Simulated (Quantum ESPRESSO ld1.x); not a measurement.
Values are calculated unless marked as measured or tabulated.
The californium ion Cf37+, configuration [Kr] 4d10 4f14 5s1. Level of theory: scalar-relativistic Kohn-Sham, revPBE, spin-unpolarised, spherical densities, point nucleus (ld1.x of Quantum ESPRESSO 7.5).

Radial electron density D(r) = 4 pi r^2 rho(r):

r (bohr),D(r) (e/bohr)
0.000582,16.13
0.0006615,18.98
0.0007519,22.28
0.0008545,26.09
0.0009712,30.46
0.001104,35.46
0.001255,41.12
0.001426,47.48
0.001621,54.57
0.001842,62.38
0.002093,70.88
0.002379,79.97
0.002704,89.53
0.003073,99.34
0.003493,109.1
0.004002,119.1
0.004548,127.7
0.00517,134.9
0.005875,140.5
0.006678,143.8
0.00759,144.7
0.008626,143.2
0.009804,139.5
0.01114,134.6
0.01266,129.5
0.01439,125.9
0.01636,125.3
0.01859,129.3
0.02113,138.4
0.02402,152.0
0.0273,168.1
0.03102,183.1
0.03526,193.1
0.04008,195.0
0.04555,187.9
0.05177,174.7
0.05884,160.9
0.06687,153.6
0.076,156.8
0.08638,169.2
0.09818,183.2
0.1116,188.4
0.1268,178.7
0.1441,156.3
0.1638,132.3
0.1862,118.8
0.2116,120.1
0.2424,130.0
0.2756,133.5
0.3132,122.3
0.3559,97.39
0.4046,66.94
0.4598,39.90
0.5226,20.85
0.5939,9.666
0.6751,3.979
0.7672,1.420
0.872,0.4179
0.9911,0.09513
1.126,0.01573
1.28,0.001780
1.455,0.0001301

D(r) has 4 maxima, at r = 0.00747, 0.0385, 0.110, 0.269 bohr, and minima at 0.0156, 0.0685, 0.195 bohr, inside which lie 1.82, 10.74, 30.59 electrons.

The run behind this needed 0.75 s of wall time on one thread of Intel Xeon at 2.6 GHz. The host was shared with other jobs, which can slow a run.
